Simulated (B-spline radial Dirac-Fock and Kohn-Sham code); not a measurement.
# The Cf atom: differential elastic cross section for electrons at 12.2 keV

The computed values come from an atomic code on a B-spline grid: relativistic (Dirac) partial waves in the static field of the Dirac-Fock atom with Furness-McCarthy exchange, without polarisation or absorption potentials.

```
θ (°)  dσ/dΩ (a₀²/sr)  Sherman function
    0             613             0.000
  0.5             536             0.000
    1             382             0.000
    2             167             0.000
    4            44.0             0.000
    8            6.30            -0.001
   12            1.92             0.000
   16           0.840             0.003
   24           0.249             0.017
   32           0.109             0.008
   45          0.0440            -0.067
   60          0.0223            -0.041
   75          0.0125             0.169
   90         0.00683             0.327
  105         0.00441             0.037
  120         0.00522            -0.397
  135         0.00843            -0.381
  150          0.0125            -0.239
  165          0.0157            -0.111
  180          0.0170             0.000
```

The total elastic cross section is 3.65 a₀², the first transport cross section 0.161 a₀² and the second, weighted with (3/2) sin²θ, 0.246 a₀². The mean deflection is ⟨1 − cos θ⟩ = 0.0440, and 1.3 % of the collisions scatter beyond 90°.

On this grid of angles the cross section has a minimum near 105°.

Phase shifts modulo π (rad) for κ = −1 to −5: -1.498, -0.292, 1.522, 0.533, -0.189.
